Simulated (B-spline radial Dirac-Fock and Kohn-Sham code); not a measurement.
Es 6p3/2: cross section and angular parameters

System: atomic einsteinium, configuration 1s2 2s2 2p6 3s2 3p6 3d10 4s2 4p6 4d10 4f14 5s2 5p6 5d10 5f11 6s2 6p6 7s2; threshold 24.83 eV (orbital energy of the model). These are calculated numbers from a radial B-spline solver; the model is Dirac-Hartree-Slater photoionisation with a Latter tail; cross sections with all multipoles, angular parameters from the dipole term and its interference with E2.

The run's input, task.json:

```json
{"items": [{
  "Z": 99,
  "q": 0,
  "cfg": [[1, 0, 2], [2, 0, 2], [2, 1, 6], [3, 0, 2], [3, 1, 6], [3, 2, 10], [4, 0, 2], [4, 1, 6], [4, 2, 10], [4, 3, 14], [5, 0, 2], [5, 1, 6], [5, 2, 10], [5, 3, 11], [6, 0, 2], [6, 1, 6], [7, 0, 2]],
  "A": 252,
  "rrms": 5.8505,
  "do": "xps",
  "hv": [50.4, 59.8, 68.7, 79.5, 80, 89.5, 92.9, 100, 135.0, 182.0, 199.0, 200, 266.0, 301.0, 523.0, 790.0, 817.0, 916.0, 1486.9, 1610.0, 2000, 2984.4, 5300.0, 5720.0, 5930.0, 5960.0, 6000, 6440.0, 12700.0, 15000]
}]}
```

Command: `python xray2_run.py task.json out`

| hν (eV) | σ (kb) | β | γ | δ |
| --- | --- | --- | --- | --- |
| 50.4 | 2120 | 1.954 | 0.108 | -0.002 |
| 59.8 | 1200 | 1.795 | 0.200 | -0.010 |
| 68.7 | 783 | 1.571 | 0.267 | -0.017 |
| 79.5 | 513 | 1.262 | 0.318 | -0.024 |
| 80 | 505 | 1.248 | 0.319 | -0.024 |
| 89.5 | 374 | 0.971 | 0.332 | -0.027 |
| 92.9 | 340 | 0.875 | 0.331 | -0.027 |
| 100 | ? | ? | ? | ? |
| 135 | 153 | -0.010 | 0.187 | -0.014 |
| 182 | 94.7 | -0.323 | 0.016 | 0.012 |
| 199 | 83.4 | -0.339 | -0.021 | 0.020 |
| 200 | 82.9 | -0.339 | -0.023 | 0.020 |
| 266 | 57.3 | -0.230 | -0.072 | 0.040 |
| 301 | 49.3 | -0.133 | -0.063 | 0.045 |
| 523 | 25.1 | 0.400 | 0.118 | 0.045 |
| 790 | 14.6 | 0.770 | 0.278 | 0.029 |
| 817 | 14.0 | 0.797 | 0.288 | 0.027 |
| 916 | 11.9 | 0.885 | 0.319 | 0.022 |
| 1486.9 | 5.81 | 1.203 | 0.342 | 0.001 |
| 1610 | 5.13 | 1.247 | 0.329 | -0.002 |
| 2000 | 3.63 | 1.355 | 0.274 | -0.007 |
| 2984.4 | 1.84 | 1.518 | 0.120 | -0.009 |
| 5300 | 0.637 | 1.679 | -0.049 | 0.005 |
| 5720 | 0.549 | 1.695 | -0.052 | 0.007 |
| 5930 | 0.511 | 1.702 | -0.051 | 0.008 |
| 5960 | 0.506 | 1.703 | -0.051 | 0.009 |
| 6000 | 0.500 | 1.704 | -0.050 | 0.009 |
| 6440 | 0.434 | 1.717 | -0.042 | 0.011 |
| 12700 | 0.102 | 1.787 | 0.421 | 0.036 |
| 15000 | 0.0694 | 1.790 | 0.649 | 0.041 |

Q: Give the values at 100 eV.

A: σ = 284 kb, β = 0.682, γ = 0.321, δ = -0.027.
